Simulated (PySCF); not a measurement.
# Ce(NC)3 at several levels of theory

Computed with PySCF 2.14.0 (density fitting, no spin-orbit coupling) at the geometry relaxed with PBE0:

```xyz
7
Ce(NC)3 (singlet in the valence; each metal's 4f electrons, 1 of them, lie in its core potential, out of spins and levels)
Ce    0.0000    0.0000    0.0000
N     2.3143    0.0000    0.0000
C     3.5013    0.0000    0.0000
N    -1.1571    2.0042    0.0000
C    -1.7507    3.0322    0.0000
N    -1.1571   -2.0042    0.0000
C    -1.7507   -3.0322    0.0000
```

| level | basis | state | HOMO (eV) | gap (eV) | charge on Ce1 (e) | population of f-type functions on Ce1 (polarisation alone where 4f lies in the core) | dipole about the centre of mass (D) | largest force component (eV/Å) |
| --- | --- | --- | --- | --- | --- | --- | --- | --- |
| PBE0 | Ce lcecp-1-SVP with ECP47, N def2-SVP, C def2-SVP | singlet | -8.60 | 5.18 | 1.48 | 0.06 | 0.00 | 0.00 |
| PBE0 | Ce lcecp-1-TZVP with ECP47, N def2-TZVP, C def2-TZVP | singlet | -8.74 | 5.34 | 1.78 | 0.08 | 0.00 | 0.93 |

In the lcecp rows the 4f levels are missing from HOMO and gap, and the state counts the valence alone.

Charges are Mulliken's, which hang on the basis. The relaxation used the grid (50, 194), these runs (75, 302) or, all-electron (x2c bases, spin-free X2C Hamiltonian), (99, 590).

Q: A further run in the first row's basis gives HOMO (eV) -7.41, gap (eV) 3.70, charge on Ce1 (e) 1.47, population of f-type functions on Ce1 (polarisation alone where 4f lies in the core) 0.06, dipole about the centre of mass (D) 0.00, largest force component (eV/Å) 0.45. Which level was it?
A. revPBE
B. r2SCAN

A: B. The others give HOMO -6.97 eV (revPBE).

In the first row's basis the gap widens with exact exchange: 2.9 to 3.7 eV for revPBE, r2SCAN (none); 5.2 eV for PBE0 (a fixed share).

A frequency check found unstable modes (1, the lowest at -26 cm⁻¹), so the relaxed geometry is a saddle point, or these are noise. An lcecp potential fixes the number of 4f electrons, so in runs with it no electron can move into or out of that shell.

Timing: 4 timed runs behind this (inputs of 7 atoms) took 11 to 31 s of wall time each, on 2 threads of Arm Neoverse N1. The hosts were shared with other jobs.
